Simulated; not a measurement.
```yaml
crystal:
  periodic: [false, false, false]
  atoms:
    - {symbol: Si, position_ang: [0.020656, 0.047646, -0.238514]}
    - {symbol: H, position_ang: [0.048532, 0.048290, 1.266966]}
    - {symbol: N, position_ang: [1.651227, -0.005284, -0.808104]}
    - {symbol: C, position_ang: [2.797632, 0.620248, -0.178674]}
    - {symbol: C, position_ang: [3.742283, -0.373969, 0.490616]}
    - {symbol: H, position_ang: [1.878997, -0.673387, -1.539455]}
    - {symbol: H, position_ang: [3.366383, 1.232094, -0.909206]}
    - {symbol: H, position_ang: [2.424585, 1.337526, 0.575780]}
    - {symbol: H, position_ang: [3.215310, -0.941383, 1.275258]}
    - {symbol: H, position_ang: [4.429909, -1.100083, -0.194736]}
    - {symbol: H, position_ang: [4.129909, -1.100083, -0.244736]}
    - {symbol: N, position_ang: [-0.765552, 1.468316, -0.835138]}
    - {symbol: C, position_ang: [-1.969023, 2.059648, -0.282040]}
    - {symbol: C, position_ang: [-1.707866, 3.292621, 0.578637]}
    - {symbol: H, position_ang: [-0.222742, 2.089750, -1.428287]}
    - {symbol: H, position_ang: [-2.684367, 2.320614, -1.088519]}
    - {symbol: H, position_ang: [-2.480393, 1.288400, 0.322851]}
    - {symbol: H, position_ang: [-1.052785, 3.041761, 1.428623]}
    - {symbol: H, position_ang: [-2.645517, 3.717719, 0.973817]}
    - {symbol: H, position_ang: [-1.205935, 4.079195, -0.009976]}
    - {symbol: N, position_ang: [-0.854507, -1.330020, -0.803491]}
    - {symbol: C, position_ang: [-0.816488, -2.660211, -0.228508]}
    - {symbol: C, position_ang: [-2.078464, -3.026721, 0.547083]}
    - {symbol: H, position_ang: [-1.600864, -1.175127, -1.475449]}
    - {symbol: H, position_ang: [-0.633116, -3.423389, -1.012423]}
    - {symbol: H, position_ang: [0.059224, -2.716533, 0.443865]}
    - {symbol: H, position_ang: [-2.241162, -2.321841, 1.378608]}
    - {symbol: H, position_ang: [-2.018384, -4.047189, 0.960502]}
    - {symbol: H, position_ang: [-2.965411, -2.982456, -0.107730]}
basis:
  gaussian: {orbitals: cc-pVDZ, nuclear_model: gaussian}
total_charge: 1
magnetization: {spin_polarized: true, initial_magnetization: 1}
hamiltonian: {xc: {name: PBE-QIDH}}
scf: {lower_state_search: off}
```

```sh
$ dft run in.yaml --threads 4 --pin off --events-out ev --progress --plain --max-ram 6963MiB
```

Output, abridged:

```
Functional definition: PBE-QIDH
2194 factors; integrals over basis functions are off by at most 1.1e-3 eV
mean field evaluation 1: about -18803.2346 eV, gradient 5.2e1 eV
mean field evaluation 2: about -18803.5229 eV, gradient 5.2e1 eV
mean field evaluation 4: about -18814.0907 eV, gradient 2.0e1 eV
mean field evaluation 8: about -18816.1619 eV, gradient 8.2e-1 eV
mean field evaluation 16: about -18816.1801 eV, gradient 2.0e-2 eV
mean field -18816.18009600 eV, -691.4818644631 hartree, gradient 4.7e-6 eV, S^2 0.760484; 0 other end points of the search recorded, 0 dependent functions left out
14 core orbitals not correlated: weight in the atoms' cores, before any rotation towards them, 1.000 or more for the frozen orbitals, at most 0.000 for the correlated occupied ones
reference -18816.18011402 eV, -691.4818651251 hartree; 31, 30 occupied and 194, 195 virtual orbitals, 2194 factors
second order -44.27723419 eV of doubles, -0.00000000 eV of singles
Total energy: -18830.93919208 eV, -692.0242512399 hartree
Checks for a lower state left out: stability, starts, cluster_reference, orbital_swaps, neighbouring_geometries, increment
```

(1) Something in this input is off. What?

Answers

(1) One atom was put on top of another. The run converged. The result belongs to that input, not to the species as meant.

The run behind this (29 atoms in its input) took 16 s of wall time on 4 threads of Arm Neoverse V2. The host was shared with other jobs. The program was a development build.
